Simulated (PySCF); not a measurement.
**Correlation energy of At⁺ (astatine, charge +1)**

[Xe] 4f14 5d10 6s2 6p4, high-spin 3P determinant. Calculation: PySCF 2.14, in cc-pVTZ-PP with ECP60MDF (5s4p3d1f, 39 functions); scalar relativity through the core potential. Frozen: 5s2 5p6 5d10; 6 electrons correlated.

MP2 pair energies summed by pair of shells (mhartree):

```csv
pair,energy,share (%)
6p-6p,-35.04,47.5
6s-6p,-33.14,44.9
6s-6s,-5.61,7.6
```

Total MP2 correlation energy: -73.78 mhartree.

Same-spin part -16.99 and opposite-spin part -56.79 mhartree; SCS-MP2 scales them by 1/3 and 6/5 to -73.81 mhartree.

```csv
level,correlation energy (mhartree)
CCSD,-88.14
(T),-2.05
CCSD(T),-90.19
```

Diagnostics: T1 = 0.0059, D1 = 0.0166, largest double amplitude 0.046.

Is a single reference adequate?

Yes, within this model without spin-orbit coupling: T1 lies below 0.03 and no double amplitude reaches 0.07.

Spin-orbit coupling is strong in this species, so the high-spin LS determinant is a model state.

Of two timed runs behind this, the shorter took 0.01 s of wall time and the longer 0.33 s, on one thread of Arm Neoverse V2. The hosts were shared with other jobs. Work shared with other runs, such as the integrals, isn't counted.
